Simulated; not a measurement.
Reactions of C3H7Br, SMILES `CCCBr`.

Program: an electronic-structure code. Geometries: PBE0-D4/def2-TZVP. ΔE: electronic, gas phase. CCSD(T)/CBS adds triple-zeta CCSD(T) − MP2 to the extrapolated MP2 energy (def2 sets, frozen cores). This one scheme is used for every species. Double bonds are as drawn, so ΔE can hold a change between cis and trans. Functionals use def2-TZVPP. Triplets are unrestricted, without spin–orbit coupling. def2 core potentials past Kr. For Br, I, In outer-core shells are correlated without core-valence functions, which leaves a few kJ/mol of doubt a bond. Scalar relativity is left out up to krypton. One conformer a species, not always the lowest.

| reaction | MP2/CBS(def2) (kJ/mol) | ωB97X-V (kJ/mol) | B2PLYP (kJ/mol) |
| --- | --- | --- | --- |
| `CCCBr` + HBr → `BrCCBr` + CH₄ | 0 | 6 | 1 |
| `CCCBr` + H₂ → `CBr` + `CC` | -43 | -54 | -59 |
| `CCCBr` + HI → `BrCI` + `CC` | 20 | 32 | 25 |
| `CCCBr` + H₂ → `CCBr` + CH₄ | -63 | -68 | -74 |
| `CCCBr` + `PS` → `CSP` + `CCBr` | 7 | 9 | 8 |
| `CCCBr` + `C[NH][InH2]` → `CC[N](C)[InH2]` + `CBr` | 27 | 29 | 31 |
| `CCCBr` + `C/C=C/C` → `C/C=C/CCCC` + HBr | -7 | -7 | -1 |
| `CCCBr` → `CC(C)Br` | -13 | -9 | -9 |
| `CCCBr` + `[OH][InH][Cl]` → `CC[O][InH][Cl]` + `CBr` | 61 | 49 | 51 |
| `CCCBr` → `CCBr` + `[CH2]` (triplet) | 450 | 446 | 426 |

Task: Give the CCSD(T)/CBS values in the same order. (Best estimate.)

Result: the program gave: 3, -49, 26, -66, 9, 27, -7, -11, 54, 437 kJ/mol.

Largest T1 diagnostic: 0.016, for `C[NH][InH2]`.

Wall-clock times of runs on species here (2 to 21 atoms): PBE0-D4/def2-TZVPP single point (20 runs), 0.05 to 9.5 s each on 2 to 8 threads, plus one NVIDIA H100 GPU for one of the runs; PBE0-D4/def2-TZVP vibrational analysis (18 runs), 0.15 s to 3.1 min each on 2 to 8 threads. They ran on various AMD EPYC, Arm Neoverse and Intel Xeon processors (where recorded). Some hosts and some GPUs were shared, and the program was a development build.
